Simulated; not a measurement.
Results of a calculation; reference values are marked as such.
All-electron atom: the hafnium ion Hf7+ in [Kr] 4d10 4f13 5s2 5p4. Code: a radial shooting solver on a logarithmic mesh with Libxc functionals. Model: Dirac Kohn-Sham, PBE, spin-unpolarised, spherical densities, finite nucleus; open shells are shared between the two j in proportion to 2j + 1; Fermi nuclear charge, rms radius 5.347 fm.

Unscreened Slater integrals over Kohn-Sham orbitals (eV). Large and small components are both included. Empty in this configuration: 5d3/2.

F0(4f7/2,4f7/2): 39.425
F2(4f7/2,4f7/2): 19.062
F4(4f7/2,4f7/2): 12.023
F6(4f7/2,4f7/2): 8.6675
F0(4f7/2,4f5/2): 39.681
F2(4f7/2,4f5/2): 19.186
F4(4f7/2,4f5/2): 12.101
G2(4f7/2,4f5/2): 19.118
G4(4f7/2,4f5/2): 12.061
G6(4f7/2,4f5/2): 8.6955
F0(4f7/2,5p3/2): 23.926
F2(4f7/2,5p3/2): 7.9386
G2(4f7/2,5p3/2): 3.5032
G4(4f7/2,5p3/2): 2.8626
F0(4f7/2,5p1/2): 25.194
G4(4f7/2,5p1/2): 3.3815
F0(4f7/2,5d3/2): 20.408
F2(4f7/2,5d3/2): 5.6930
G3(4f7/2,5d3/2): 2.0870
G5(4f7/2,5d3/2): 1.6430
F0(4f5/2,4f5/2): 39.941
F2(4f5/2,4f5/2): 19.314
F4(4f5/2,4f5/2): 12.183
F0(4f5/2,5p3/2): 23.979
F2(4f5/2,5p3/2): 7.8653
G2(4f5/2,5p3/2): 3.4108
G4(4f5/2,5p3/2): 2.7983
F0(4f5/2,5p1/2): 25.255
G2(4f5/2,5p1/2): 4.1276
F0(4f5/2,5d3/2): 20.443
F2(4f5/2,5d3/2): 5.6296
G1(4f5/2,5d3/2): 2.2666
G3(4f5/2,5d3/2): 2.0397
F0(5p3/2,5p3/2): 19.774
F2(5p3/2,5p3/2): 10.789
F0(5p3/2,5p1/2): 20.366
G2(5p3/2,5p1/2): 10.927
F0(5p3/2,5d3/2): 17.769
F2(5p3/2,5d3/2): 9.3224
G1(5p3/2,5d3/2): 11.517
G3(5p3/2,5d3/2): 7.2467
F0(5p1/2,5p1/2): 21.042
F0(5p1/2,5d3/2): 18.155
G1(5p1/2,5d3/2): 10.943
F0(5d3/2,5d3/2): 16.355
F2(5d3/2,5d3/2): 8.8222

The calculation behind this took 0.15 s of wall time on one thread (processor not recorded).
